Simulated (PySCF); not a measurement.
Method used: delta-SCF UKS SCAN, pcX-2 on the ionised atom, pcseg-1 elsewhere, spin-free X2C (PySCF). Geometries: PBE0-D3(BJ)/def2-SVP; isolated species, one conformer each. Kα1 is taken as the energy difference of the 1s-hole and 2p3/2-hole states at the ground state's geometry. Spin–orbit and ligand-field terms were added within each 2p shell after the spin-free SCF.

```json
{"site": "Si5 in `[CH2:1]=[CH:2][Si:3]1([O:4][SiH3:5])[CH2:6][CH2:7][CH2:8]1`", "Si 2p3/2 (eV)": "107.40"}
{"site": "Si4 in `[CH3:1][CH:2]([CH3:3])[Si@H:4]([OH:5])[C:6]#[C:7][SiH3:8]`", "Si 2p3/2 (eV)": "107.07"}
{"site": "silicon in `[C@@H]1(C(F)F)COCC[SiH2]1`", "Si 2p3/2 (eV)": "106.64"}
{"site": "silicon in `FC(F)O[C@H]1CC[SiH2]C1`", "Si 2p3/2 (eV)": "106.34"}
```

What are the Si 1s binding energies, and the Kα1 emission energies that follow?

```csv
site,bonded to,1s (eV),2p3/2 (eV),Kα1 = 1s − 2p3/2 (eV)
silicon in `FC(F)O[C@H]1CC[SiH2]C1`,2 C and 2 H,1846.09,106.34,1739.75
silicon in `[C@@H]1(C(F)F)COCC[SiH2]1`,2 C and 2 H,1846.39,106.64,1739.75
Si4 in `[CH3:1][CH:2]([CH3:3])[Si@H:4]([OH:5])[C:6]#[C:7][SiH3:8]`,"O, 2 C and H",1847.03,107.07,1739.96
Si5 in `[CH2:1]=[CH:2][Si:3]1([O:4][SiH3:5])[CH2:6][CH2:7][CH2:8]1`,O and 3 H,1847.31,107.40,1739.91
```

Ranges: 1s 1.22 eV, 2p3/2 1.06 eV, Kα1 0.21 eV. A straight-line fit of 1s on 2p3/2 has slope 1.20.

Run times: 4 timed runs behind this (inputs of 19 to 20 atoms) needed 2.2 to 7.7 min of wall time each, on one thread of various Arm Neoverse and Intel Xeon processors. The hosts were shared with other jobs, which can slow a run.
